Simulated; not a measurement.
`BCBS` + `C[NH][GeH2][SiH3]` → `CNBS` + `B[CH2][GeH2][SiH3]`  (redistribution)

Program: an electronic-structure code. Geometries: PBE0-D4/def2-TZVP. ΔE: electronic, gas phase. CBS: MP2 limit from def2 TZ/QZ plus the TZ coupled-cluster correction, frozen cores. Functionals use def2-TZVPP. For Ge outer-core shells are correlated without core-valence functions, which leaves a few kJ/mol of doubt a bond. Scalar relativity is left out up to krypton. One conformer a species, not always the lowest.

(1) Is it downhill or uphill in electronic energy at CCSD(T)/CBS, and by how much? (Estimate.)

(2) What do these levels give: B2PLYP, PBE0, HF/def2-TZVPP, SCS-MP2/def2-TZVPP, MP2/def2-QZVPP, SCS-MP2/def2-QZVPP? (Best estimate.)

Largest T1 diagnostic among the species: 0.014.

## Answers

(1) Computed: Downhill: ΔE = -116.1 kJ/mol.

(2) The calculation gave: B2PLYP -113.9, PBE0 -118.2, HF/def2-TZVPP -101.2, SCS-MP2/def2-TZVPP -113.6, MP2/def2-QZVPP -118.6, SCS-MP2/def2-QZVPP -113.7 kJ/mol.

In def2-TZVPP, CCSD(T) changes the Hartree–Fock value by −14.1 kJ/mol (the triples alone add −1.9 kJ/mol) and MP2 changes it by −17.2 kJ/mol.

Wall times of runs on species here (10 to 13 atoms): PBE0-D4/def2-TZVPP single point (4 runs), 1.4 to 9.6 s each on 2 to 4 threads; PBE0-D4/def2-TZVP vibrational analysis (2 runs), 2.4 to 5.5 min each on 2 threads. They ran on various AMD EPYC, Arm Neoverse and Intel Xeon processors. The hosts were shared with other jobs. The program was a development build.
